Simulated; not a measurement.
Reaction (formal exchange of groups at the Sn–C bond): `N=C(O)[CH2][SnH3]` + `C#CC(O)Cl` → `C#C[CH](Cl)[SnH3]` + `N=C(O)CO`

Isolated molecules relaxed with PBE0-D4/def2-TZVP; ΔE leaves out vibrations. CCSD(T)/CBS is the MP2 limit (def2-TZVPP, def2-QZVPP) plus CCSD(T) − MP2 in def2-TZVPP, frozen cores. Functionals use def2-TZVPP. def2 core potentials past Kr. For Sn outer-core shells are correlated without core-valence functions, which leaves a few kJ/mol of doubt a bond. Each species was taken in one conformer, which may not be the lowest.

```json
{"level": "PBE0-D4", "ΔE (kcal/mol)": "6.4"}
{"level": "MP2/def2-TZVPP", "ΔE (kcal/mol)": "6.4"}
```

(1) What does CCSD(T)/CBS give? (Estimate.)

Largest T1 diagnostic among the species: 0.013.

Results:

(1) The calculation gave: +5.9 kcal/mol. The listed levels differ from it by 0.5, 0.5 kcal/mol.

In def2-TZVPP, CCSD(T) changes the Hartree–Fock value by +0.9 kcal/mol (the triples alone add +0.3 kcal/mol) and MP2 changes it by +0.9 kcal/mol.

CCSD(T)/CBS has its own doubt, a few kJ/mol and more with outer-core shells, so smaller differences from it don't rank the levels.

Wall-clock times of runs on species here (8 to 12 atoms): PBE0-D4/def2-TZVPP single point (4 runs), 1.9 to 3.7 s each; PBE0-D4/def2-TZVP vibrational analysis (2 runs), 2.2 to 4 min each. They ran on 2 to 4 threads of various Arm Neoverse and Intel Xeon processors. The hosts were shared with other jobs. The program was a development build.
